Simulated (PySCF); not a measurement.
Saddle point of CH4BF2N, closed shell (BHF₂ ([F][BH][F]) + CH₃N ([CH2][NH]) → CH₄BF₂N ([CH3][NH][B]([F])[F]); bonds formed: H2–C6; dative contacts that become bonds: B1–N5; bonds broken: B1–H2), PBE0-D4/def2-TZVP structure:

```csv
atom,x (Å),y (Å),z (Å)
B1,-0.4932,-0.8112,0.1534
H2,0.7216,-0.9465,0.5423
F3,-0.7590,-1.6600,-0.8665
F4,-1.3119,-0.8224,1.2442
N5,-0.5631,0.7890,-0.3981
C6,0.7373,0.6831,-0.3105
H7,-0.9519,1.3614,0.3453
H8,1.3540,1.2466,0.3934
H9,1.2661,0.1602,-1.1034
```

Energies are electronic, without zero-point energy. Barriers and step energies count from the start structure reached by relaxing down the imaginary mode; all methods use the PBE0-D4 structures, on which another method's saddle can fall below an end. PySCF 2.14 with density fitting (its default auxiliary sets; JK sets also for MP2 and CCSD(T)); basis: def2-TZVPP, with def2-QZVPP for the basis limit; cores frozen in the correlated methods. B3LYP uses VWN-RPA correlation. Extrapolation: Hartree–Fock as exp(−7.88 √X), correlation as X^−2.97.

```json
{"method": "SPW92", "barrier (kcal/mol)": "?", "step energy (kcal/mol)": "-42.76"}
{"method": "PBE-D4", "barrier (kcal/mol)": "30.45", "step energy (kcal/mol)": "-39.58"}
{"method": "r2SCAN-D4", "barrier (kcal/mol)": "31.54", "step energy (kcal/mol)": "-41.23"}
{"method": "PBE0-D4", "barrier (kcal/mol)": "32.32", "step energy (kcal/mol)": "-42.40"}
{"method": "B3LYP-D4", "barrier (kcal/mol)": "35.37", "step energy (kcal/mol)": "-40.10"}
{"method": "BHLYP-D4", "barrier (kcal/mol)": "?", "step energy (kcal/mol)": "-42.45"}
{"method": "wB97M-V", "barrier (kcal/mol)": "34.28", "step energy (kcal/mol)": "-40.79"}
{"method": "HF", "barrier (kcal/mol)": "41.25", "step energy (kcal/mol)": "-42.70"}
{"method": "MP2", "barrier (kcal/mol)": "?", "step energy (kcal/mol)": "-40.63"}
{"method": "CCSD", "barrier (kcal/mol)": "38.21", "step energy (kcal/mol)": "-39.82"}
{"method": "CCSD(T)", "barrier (kcal/mol)": "37.15", "step energy (kcal/mol)": "-38.63"}
```

Task: Fill in the withheld barriers. (An estimate is asked for; the value comes from the calculation.)

Result: Computed: SPW92 28.61; BHLYP-D4 37.59; MP2 36.96 kcal/mol. Each is the energy of the saddle less that of the start structure, by the same method.

For comparison, the barrier by CCSD(T) at an estimated basis limit (MP2 extrapolated from triple and quadruple zeta, plus CCSD(T) − MP2 in triple zeta) is 37.26 kcal/mol.

No T1 diagnostic of these runs exceeds 0.017.

Labels in which every atom is bracketed show which atoms are joined, not bond orders.

For scale, one of the runs: CCSD(T)/def2-TZVPP, 211 basis functions, launched by `OMP_NUM_THREADS=4 python run.py`. Time: 12 min of wall clock on 4 CPU threads of an Arm Neoverse V2; the host was shared. Peak host memory: 3.8 GiB.
